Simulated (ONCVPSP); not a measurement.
## Ra (Z = 88): one change to an ONCV potential, before and after

Ra (Z = 88), optimised norm-conserving Vanderbilt (ONCV), made with ONCVPSP 4.0.1 (Wu-Cohen, non-relativistic). Core [Xe] 4f14 5d10, reference 6s2 6p6 7s2. Waves: 6s+7s: rc 3.20 bohr, ncon 3, nbas 6, qcut 4 1/bohr, 2 projectors; 6p: rc 2.80 bohr, ncon 4, nbas 9, qcut 4.1 1/bohr, 2 projectors, debl 1 Ha; d scattering state at 0.26 Ha: rc 3.15 bohr, ncon 3, nbas 7, qcut 2.9 1/bohr, 2 projectors, debl 1.4 Ha. Local part: polynomial inside 2.10 bohr (lpopt 5, dvloc0 0 Ha). Core correction: none.

In the d channel the program set the typed energies aside and used 0.050, 1.450 Ha.

Change: core [Rn], valence charge 2; reference 7s2; waves now 7s: rc 4.00 bohr, ncon 4, nbas 7, qcut 1.4 1/bohr, 1 projector; p scattering state at 0.34 Ha: rc 4.05 bohr, ncon 4, nbas 8, qcut 2.3 1/bohr, 3 projectors, debl 1.9 Ha; d scattering state at 0.45 Ha: rc 4.15 bohr, ncon 4, nbas 7, qcut 2.5 1/bohr, 2 projectors, debl 1 Ha; local potential polynomial inside 2.75 bohr (lpopt 5, dvloc0 1 Ha). In the p channel the program set the typed energies aside and used 0.050, 1.950, 3.850 Ha. In the d channel the program set the typed energies aside and used -0.096, 0.904 Ha.

Cutoffs: the cutoffs (Ha) at which the residual kinetic energy of the hardest occupied pseudo-wave falls to 1 and 0.1 mHa per electron; they do not see the model core or the augmentation charge, which bear on the density cutoff. Errors are all-electron minus pseudo energies relative to the spin-unpolarised reference configuration.

Problem. What does the change do?

Solution. The potential gets softer (5.3 Ha and 7.2 Ha → 0.8 Ha and 2.3 Ha); a bound ghost appears in s, which as a rule spoils a file; the lowest positive-energy flag moves from s at 25.0 eV to p at 87.7 eV; the number of tests with a reliable result goes from 4 to 1. The shells moved into the core no longer need plane waves of their own. Several settings change at once here, so the effects cannot be laid on one of them.

| quantity | base | changed |
| --- | --- | --- |
| cutoff, loose | 5.3 Ha | 0.8 Ha |
| cutoff, tight | 7.2 Ha | 2.3 Ha |
| bound ghosts | none | s |
| GHOST(+) flags under 300 eV | s at 25.0 eV | p at 87.7 eV |
| tests with a reliable result | 4 of 4 | 1 of 4 |

Changed file: The cutoffs count occupied waves only; projector 3 of the p channel, the hardest unoccupied one, needs 22 Ha at the loose tolerance. A true bound ghost makes a file unfit for plane-wave use even where its test errors are small: the radial tests pick states by their node count and pass the ghost by.

Timing: of two timed runs behind this, the shorter needed 4 s of wall time and the longer 4.1 s, on one thread (processor not recorded).
